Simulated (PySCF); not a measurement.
Job file and geometry (Å, from GFN2-xTB) of an NMR shielding run on SMILES FCBr, CH2BrF, PySCF, GIAO PBE0/pcSseg-1 NMR shielding, non-relativistic, gas phase; density fitting, a coarse starting grid and PySCF grid level 2 are the driver's defaults:

```
{"job": {"kind": "nmr", "xc": "PBE0", "basis": "pcSseg-1"}, "charge": 0, "multiplicity": 1}
F     -0.797721     1.043404    -0.359165
C     -0.150225    -0.072146     0.017113
Br     1.773218     0.222197    -0.036130
H     -0.427750    -0.315658     1.045813
H     -0.388899    -0.874945    -0.684817
```

Q: What does the program print?

A: 
```
coarse grid: 22760 points
cycle   1  E = -2712.5208870142  dE = -9.821e-01  |g| = 8.049e-01  |ddm| = 1.914e+00
cycle   2  E = -2712.4831145699  dE =  3.777e-02  |g| = 7.543e-01  |ddm| = 6.082e-01
cycle   3  E = -2712.5587706032  dE = -7.566e-02  |g| = 2.247e-01  |ddm| = 4.576e-01
cycle   4  E = -2712.5665624502  dE = -7.792e-03  |g| = 3.258e-02  |ddm| = 1.080e-01
cycle   5  E = -2712.5666266767  dE = -6.423e-05  |g| = 4.175e-03  |ddm| = 1.852e-02
cycle   6  E = -2712.5666291373  dE = -2.461e-06  |g| = 1.022e-03  |ddm| = 5.933e-03
final grid: 46632 points
cycle   7  E = -2712.5666299954  dE =  1.148e-07  |g| = 1.382e-03  |ddm| = 2.563e-03
cycle   8  E = -2712.5666296790  dE =  3.164e-07  |g| = 1.895e-03  |ddm| = 2.959e-03
cycle   9  E = -2712.5666303757  dE = -6.967e-07  |g| = 9.030e-05  |ddm| = 1.593e-03
cycle  10  E = -2712.5666303773  dE = -1.563e-09  |g| = 2.158e-05  |ddm| = 8.753e-05
cycle  11  E = -2712.5666303774  dE = -1.241e-10  |g| = 5.535e-06  |ddm| = 1.981e-05
converged SCF energy = -2712.5666303774

GIAO shielding tensors (ppm)
atom      isotropic    diamagn.    paramagn.     s11        s22        s33       span
  0 F      364.097     470.778    -106.681    311.244    313.326    467.720    156.477
  1 C       89.466     239.409    -149.943     37.763     90.616    140.018    102.255
  2 Br    2120.086    3121.653   -1001.566   1346.281   2068.374   2945.604   1599.322
  3 H       25.157      26.972      -1.815     18.741     25.593     31.138     12.397
  4 H       25.157      26.979      -1.822     18.736     25.594     31.141     12.405
```

Relativistic effects, spin–orbit coupling among them, are left out; they matter for Br and for the light atoms bonded to it.

Size and cost of the density-fitted run: 85 basis functions, 6.5 s wall time on 1 thread of an x86-64 server CPU, shared host.
